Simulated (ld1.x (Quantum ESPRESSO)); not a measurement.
thorium (Th) TM: all-electron and pseudo phase curves

thorium, norm-conserving Troullier–Martins (Kleinman–Bylander form), made with ld1.x (Quantum ESPRESSO) 7.5 (PBEsol, scalar-relativistic). Core [Xe] 4f14 5d10 6s2, reference 5f0 6p6 6d2 7s2 7p0. Waves: 7s (bound): rc 2.65 bohr; 6d (bound): rc 4.20 bohr; 5f (bound, empty): rc 1.70 bohr; 6p (bound): rc 3.15 bohr. Local part: the p channel. Core correction: Bessel-smoothed model core inside 1.35 bohr.

The phase is arctan(r·u′/u) with u = r·R(r), unwrapped; energies in Ry, scanned from -4 to 5 Ry. A pole is an energy at which the radial function vanishes at the test radius. The pseudo phase is shifted by a multiple of π to meet the all-electron one at the reference energy, and phase errors are pseudo minus all-electron; the curves can meet again beyond the range given. Levels narrower than the energy grid can be missing from the lists of poles. Where the grid stepped over a known ghost or core level, its pole and its step of π were put in at the level’s energy.

Problem. For each channel, where are the poles, and over which energies does the pseudopotential scatter like the atom?

Solution.

```
channel  radius (bohr)  reference energy (Ry)  poles, all-electron      poles, pseudo  unbroken range about the reference energy with phases within 0.05 rad  phase error 1 Ry above the reference energy (rad)
      s           4.57                  -0.33    -3.38, 0.14, 3.09  -1.03, 0.16, 3.31                                                            -1.0 to 0.9                                             +0.025
      p           4.57                  -1.72    -1.70, 0.88, 4.12  -1.70, 0.67, 3.32                                                             below -0.3                                             -0.006
      d           4.57                  -0.23          -0.06, 2.14        -0.06, 2.00                                                              below 0.7                                             -0.106
      f           4.57                  -0.28    -0.26, 1.51, 4.17  -0.26, 1.47, 4.35                                                              below 0.5                                             -0.083
```

Note: ghost state, extra bound levels that the all-electron valence spectrum of the same l lacks: s at -14.0 eV. A true bound ghost makes a file unfit for plane-wave use.

Phases in the f channel:

| E (Ry) | all-electron | pseudo |
| --- | --- | --- |
| -4.00 | 1.464 | 1.464 |
| -3.76 | 1.461 | 1.461 |
| -3.52 | 1.457 | 1.457 |
| -3.28 | 1.454 | 1.454 |
| -3.04 | 1.449 | 1.449 |
| -2.80 | 1.444 | 1.444 |
| -2.56 | 1.439 | 1.439 |
| -2.32 | 1.433 | 1.433 |
| -2.08 | 1.426 | 1.426 |
| -1.84 | 1.418 | 1.418 |
| -1.60 | 1.408 | 1.408 |
| -1.36 | 1.396 | 1.396 |
| -1.12 | 1.381 | 1.381 |
| -0.88 | 1.361 | 1.360 |
| -0.64 | 1.330 | 1.329 |
| -0.40 | 1.254 | 1.253 |
| -0.16 | -1.820 | -1.821 |
| 0.08 | -1.940 | -1.943 |
| 0.32 | -2.143 | -2.157 |
| 0.56 | -2.849 | -2.932 |
| 0.80 | -4.114 | -4.169 |
| 1.04 | -4.496 | -4.518 |
| 1.28 | -4.636 | -4.650 |
| 1.52 | -4.716 | -4.728 |
| 1.76 | -4.780 | -4.792 |
| 2.00 | -4.850 | -4.863 |
| 2.24 | -4.958 | -4.974 |
| 2.48 | -5.236 | -5.261 |
| 2.72 | -6.591 | -6.544 |
| 2.96 | -7.477 | -7.441 |
| 3.20 | -7.666 | -7.644 |
| 3.44 | -7.746 | -7.728 |
| 3.68 | -7.793 | -7.777 |
| 3.92 | -7.826 | -7.810 |
| 4.16 | -7.853 | -7.836 |
| 4.40 | -7.878 | -7.858 |
| 4.64 | -7.903 | -7.879 |
| 4.88 | -7.932 | -7.899 |

Timing: the calculation behind this took 2.3 s on one thread (processor not recorded).
